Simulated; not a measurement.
Reaction (formal exchange of groups at a Ge–C bond): `[SiH3][CH2][GeH2][Cl]` + `BC` → `C[BH][GeH2][Cl]` + `C[SiH3]`

Program: an electronic-structure code. Geometries: PBE0-D4/def2-TZVP. ΔE: electronic, gas phase. CCSD(T)/CBS adds triple-zeta CCSD(T) − MP2 to the extrapolated MP2 energy (def2 sets, frozen cores). This one scheme is used for every species. DFT in def2-TZVPP. B3LYP here is the variant with VWN-RPA as its local correlation; programs differ in this. For Ge outer-core shells are correlated without core-valence functions, which leaves a few kJ/mol of doubt a bond. Scalar relativity is left out up to krypton. Each species was taken in one conformer, which may not be the lowest.

Question: Is it downhill or uphill in electronic energy at CCSD(T)/CBS, and by how much? (An estimate is asked.)

Answer: the program gave: Downhill: ΔE = -3.1 kJ/mol.

Question: What do these levels give: B3LYP-D4, B2PLYP, PBE, r2SCAN, PBE0, MP2/def2-TZVPP, SCS-MP2/def2-TZVPP, CCSD/def2-TZVPP, HF/def2-QZVPP, MP2/def2-QZVPP, SCS-MP2/def2-QZVPP, HF/CBS(def2)? (Best estimate.)

Answer: The calculation gave: B3LYP-D4 -8.7, B2PLYP -6.5, PBE -18.4, r2SCAN -12.0, PBE0 -13.6, MP2/def2-TZVPP 3.5, SCS-MP2/def2-TZVPP 3.0, CCSD/def2-TZVPP -2.6, HF/def2-QZVPP -0.1, MP2/def2-QZVPP 3.2, SCS-MP2/def2-QZVPP 2.9, HF/CBS(def2) 0.0 kJ/mol.

Largest T1 diagnostic among the species: 0.011.

From PBE to PBE0 (25 % exact exchange), in def2-TZVPP and without D4, ΔE moves by +4.8 kJ/mol. The D4 term adds +4.5 kJ/mol with B3LYP and +2.5 kJ/mol with PBE0; it sums over pairs of atoms, weighted by their polarisabilities, and B3LYP, whose exchange is more repulsive, gets the larger term.

Wall times of runs on species here (7 to 11 atoms): PBE0-D4/def2-TZVPP single point (4 runs), 0.7 to 4.2 s each on 2 to 4 threads; CCSD(T)/def2-QZVPP single point, 6.5 s on one NVIDIA H100 GPU, with 2 threads; MP2/def2-QZVPP single point (2 runs), 19 to 30 s each on 4 threads; CCSD(T)/def2-TZVPP single point (4 runs), 3.9 s to 3.8 min each on 2 to 4 threads. They ran on Arm Neoverse V1 or Arm Neoverse V2 (where recorded). Some hosts and some GPUs were shared, and the program was a development build.
